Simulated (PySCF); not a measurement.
Level of theory: PySCF 2.14.0, delta-SCF UKS SCAN, pcX-2 on the ionised atom, pcseg-1 elsewhere, spin-free X2C. Geometries: PBE0-D3(BJ)/def2-SVP; isolated species, one conformer each. Values against the vacuum level.

Problem. Order these sites by rising C 1s binding energy.
A. C2 in `[CH:1]#[C:2][c:3]1[cH:4][cH:5][cH:6][se:7]1`
B. C5 in `[CH3:1]/[N:2]=[CH:3]\[C:4]#[C:5][B:6]([OH:7])[OH:8]`
C. C6 in `[H]/[N:7]=[CH:6]/[O:5][CH2:4][C:2](=[CH2:1])[CH3:3]`
D. C1 in `[CH3:1][BH2-:2][C:3]#[N:4]`

Solution. D (285.03 eV), B (289.93 eV), A (290.73 eV), C (293.42 eV).

From the lowest up, the atoms are bonded to: 3 H and B in a species of charge -1 (285.03); C (triple bond) and B (289.93); C (triple bond) and C (290.73); O, N (double bond) and H (293.42).

2 of these hole states are spin-contaminated (⟨S²⟩ up to 0.92, against 0.75; counted from 0.85) and less certain. The basis sets have no added diffuse functions, a weakness for anions.

Cost: 4 timed runs behind this (inputs of 9 to 16 atoms) took 11 s to 1.8 min of wall time each, on one thread of Arm Neoverse V2 (where recorded). Some hosts were shared with other jobs, which can slow a run.
